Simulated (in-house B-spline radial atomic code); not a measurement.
Configurations of No IV (No3+), with energies counted from [Rn] 5f13. All numbers are computed (Dirac-Hartree-Fock, average of configuration; Fermi nucleus of rms radius 5.89892 fm) with a radial B-spline atomic code at the basis-set limit, not measured. Energies include first-order Breit, QED and recoil terms.

Occupations are held fixed; configurations that lie above the ionisation limit could autoionise.

| configuration | E - E(ref) (eV) | highest orbital | its <r> (bohr) |
| --- | --- | --- | --- |
| [Rn] 5f12 5g1 | 32.999 | 5g7/2 | 6.838 |
| [Rn] 5f12 9d1 | 35.507 | 9d5/2 | 12.57 |
| [Rn] 5f12 7g1 | 37.268 | 7g7/2 | 15.79 |
| [Xe] 4f14 5d9 5f13 6s2 6p6 7p1 | 172.6 | 7p3/2 | 3.736 |
| [Xe] 4f14 5d9 5f13 6s2 6p6 9s1 | 185.39 | 9s1/2 | 8.617 |
| [Xe] 4f14 5d9 5f13 6s2 6p6 9p1 | 186.86 | 9p3/2 | 10.17 |
| [Xe] 4f14 5d9 5f13 6s2 6p6 10p1 | 189.28 | 10p3/2 | 14.51 |

Task: Order these further configurations by energy, lowest first.
A. [Xe] 4f14 5d9 5f13 6s2 6p6 6g1
B. [Xe] 4f14 5d9 5f13 6s2 6p6 7g1
C. [Rn] 5f12 7d1
D. [Xe] 4f14 5d10 5f13 6s2 6p5 8d1
E. [Xe] 4f14 5d10 5f13 6s2 6p5 7s1

Result: C (27.168 eV), E (32.838 eV), D (53.307 eV), A (188.89 eV), B (190.49 eV).

Task: How far above the reference does [Rn] 5f12 9s1 lie?

Result: 32.179 eV; its least bound orbital is 9s1/2 with <r> = 8.628 bohr.

Task: How far above the reference does [Xe] 4f14 5d9 5f13 6s2 6p6 9g1 lie?

Result: 192.25 eV; its least bound orbital is 9g7/2 with <r> = 27.75 bohr.

Task: How far above the reference does [Rn] 5f12 10s1 lie?

Result: 35.218 eV; its least bound orbital is 10s1/2 with <r> = 12.61 bohr.

Time and hardware: 16 timed runs behind this took 1.7 to 4.2 s of wall time each (median 1.8 s), on one thread (processor not recorded).
